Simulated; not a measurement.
Someone proposes this structure and relaxes it. HgH2, start shape: linear.

```xyz
3

Hg     0.0000     0.0000     0.0000
H      0.0000     0.0000     1.6801
H      0.0000     0.0000    -1.6801
```
Charge 0, spin multiplicity 1.

Level of theory: CCSD(T)/def2-TZVP with def2 ECPs, restricted, no frozen orbitals as run.

After 4 energy evaluations the energy has fallen by 0.62 kcal/mol and the intended bonds are there, in a shape that is linear. The end point (D∞h): minimum.

Final distances Hg1–H2 1.638 Å, Hg1–H3 1.638 Å; angles at Hg1 180°.

Frozen orbitals beyond the core potentials: 0. Spin–orbit coupling is left out, which matters for heavy atoms. Bonds are judged by distance (1.2 times the sum of covalent radii, 1.32 for bridging hydrogen, 1.5 where pieces are held stiffly; atoms across a flat four-ring of two O, N, S or halogen bridges, and doubly bridged s-block atoms, are not joined).
